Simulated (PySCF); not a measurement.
The aim was a calculation of H$_{3}$AlO$_{3}$, singlet, geometry from GFN2-xTB (such geometries of metal compounds can be far from the true shape) with WB97X/6-31G, TDA (PySCF).

PySCF was given this input:
```python
from pyscf import gto, scf, dft, tdscf

mol = gto.Mole()
mol.atom = '''
    Al   -0.000000   -0.000000   -0.000000
    O    -1.090358   -1.248065    0.081900
    H    -1.937690   -1.432601   -0.298534
    O    -0.328266    1.328187   -0.938837
    H     0.116037    2.139109   -1.143178
    O     1.418624   -0.080122    0.856937
    H     1.821653   -0.706508    1.441712
'''
mol.basis = '6-31g'
mol.charge = 0
mol.spin = 0
mol.verbose = 3
mol.build()

mf = dft.RKS(mol)
mf.xc = 'wb97x'
mf.max_cycle = 2
mf.kernel()
td = mf.TDA()
td.nstates = 5
td.kernel()
td.analyze()
```

The log (banner, timings and long lists left out):

```
SCF not converged.
SCF energy = -469.650514914356

WARN: Ground state SCF is not converged

Excitation energies (eV)
[4.39594789 4.39597655 4.49815615 5.13772235 5.13784646]

** Singlet excitation energies and oscillator strengths **
Excited State   1:      4.39595 eV    282.04 nm  f=0.0000
Excited State   2:      4.39598 eV    282.04 nm  f=0.0000
Excited State   3:      4.49816 eV    275.63 nm  f=0.0000
Excited State   4:      5.13772 eV    241.32 nm  f=0.0719
Excited State   5:      5.13785 eV    241.32 nm  f=0.0719
```

Question: Why isn't this the intended calculation, and what should change?

Answer: The response ran on an unconverged SCF. The run doesn't converge: `WARN: Ground state SCF is not converged`. Mend: converge the SCF first.
```diff
 mf.xc = 'wb97x'
-mf.max_cycle = 2
 mf.kernel()
```
The mended run converges to -469.88387 Eh.
